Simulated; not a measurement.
Lr, 103 electrons, occupied as [Rn] 5f14 7s2 7d1 (not the ground configuration).

All-electron calculation, scalar-relativistic Kohn-Sham, PBE, spin-polarised, spherical densities, finite nucleus; open shells are filled with parallel spins first (spin-orbit coupling, left out, can overturn this in heavy ions); Fermi nuclear charge, rms radius 5.95 fm (estimated from 0.836 A^(1/3) + 0.57 fm). Program: a radial shooting solver on a logarithmic mesh with Libxc functionals.

Energy parts (hartree):
part                       energy
total                 -37491.8946
kinetic                46604.2847
electron-nucleus      -97212.9817
Hartree                13698.6429
exchange-correlation    -581.8405

Orbitals (lengths in bohr, moments of r in powers of bohr):
orbital,occ.,eigenvalue (hartree),<1/r>
1s down,1,-5650.319,153.0
1s up,1,-5650.319,153.0
2s up,1,-1105.748,36.15
2s down,1,-1105.748,36.15
2p up,3,-875.9271,27.99
2p down,3,-875.9271,27.99
3s up,1,-289.0098,13.14
3s down,1,-289.0098,13.14
3p up,3,-226.7822,10.90
3p down,3,-226.7822,10.90
3d up,5,-182.0097,9.952
3d down,5,-182.0097,9.952
4s up,1,-78.39559,5.761
4s down,1,-78.39558,5.761
4p up,3,-58.17134,4.888
4p down,3,-58.17133,4.888
4d up,5,-41.10464,4.402
4d down,5,-41.10463,4.402
4f up,7,-24.18309,4.060
4f down,7,-24.18308,4.060
5s up,1,-18.47428,2.685
5s down,1,-18.47425,2.685
5p up,3,-11.93052,2.259
5p down,3,-11.93050,2.259
5d up,5,-6.00237,1.903
5d down,5,-6.00235,1.903
6s up,1,-2.78949,1.137
6s down,1,-2.78930,1.137
6p up,3,-1.28739,0.8608
6p down,3,-1.28698,0.8609
5f up,7,-0.62548,1.347
5f down,7,-0.62537,1.347
7s up,1,-0.32189,0.3908
7s down,1,-0.32103,0.3906
7d up,1,-0.02952,0.1065

The highest occupied level is 7d up at -0.803 eV. The density falls to 0.001 e/bohr^3 at r = 4.59 bohr. The electron density at the nucleus is 1.782e+07 e/bohr^3 (large components only).

Cost: the calculation behind this took 0.59 s (wall time) on one thread (processor not recorded).
